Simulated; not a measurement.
# Abstraction of Cl: C4H9Cl + SiH(CH3)Cl → C4H9 + SiH(CH3)Cl2

Species: C4H9Cl (2-chlorobutane) `CCC(C)Cl`, singlet; SiH(CH3)Cl, doublet; C4H9 (2-butyl radical) `C[CH]CC`, doublet; SiH(CH3)Cl2, singlet. A radical takes Cl: the energy is the difference in strength between the C–Cl bond broken and the Si–Cl bond made.

Shapes, held fixed at every level: PBE0-D4/def2-TZVP. Flexible molecules stand in one conformer, not always the lowest. Programs: an electronic-structure code. The zero-point and thermal change to 298 K, harmonic and unscaled (PBE0-D4/def2-TZVP), is -6.3 kJ/mol.

(1) Estimate ΔH(298 K) of this reaction.

Answers

(1) The highest level, CCSD(T)/CBS estimate, gives ΔH(298 K) = -116.0 kJ/mol; the levels span -130.7 to -102.1. The column of differences is taken from that level and isn't an error. No measured value is set beside it here. Open shells run unrestricted. The CBS estimate extrapolates MP2 from def2-TZVPP and def2-QZVPP and adds CCSD(T) − MP2 in the triple-zeta set, cores frozen. Core time is wall time times threads, on shared x86 and Arm servers, and rough.

| level | kind | ΔH(298 K) (kJ/mol) | less CCSD(T)/CBS estimate | core time (sum over the molecules) |
| --- | --- | --- | --- | --- |
| MP2/def2-SVP | perturbation theory | -102.1 | +13.9 | – |
| r2SCAN-D4/def2-TZVPP | meta-GGA | -124.6 | -8.6 | 65 s |
| B3LYP-D4/def2-TZVPP | global hybrid | -119.1 | -3.1 | 66 s |
| BHLYP-D4/def2-TZVPP | global hybrid | -130.7 | -14.7 | 51 s |
| r2SCAN0-D4/def2-TZVPP | global hybrid | -128.0 | -12.0 | 80 s |
| wB97M-V/def2-TZVPP | range-separated hybrid | -122.6 | -6.6 | 2.5 min |
| CCSD(T)/CBS estimate | coupled cluster or CI | -116.0 | 0.0 | 2.1 h |

Time and hardware: 28 of the runs behind this (inputs of 7 to 14 atoms) took 2.9 s to 3.1 min of wall time each (median 6 s), on 2 to 4 threads of various AMD EPYC and Arm Neoverse processors (where recorded). For example: BHLYP-D4/def2-TZVPP single point (4 runs), 3.3 to 6 s each; PBE0-D4/def2-TZVP vibrational analysis (4 runs), 68 s to 3.1 min each. This isn't a like-for-like benchmark. Some hosts were shared with other jobs. The program was a development build.
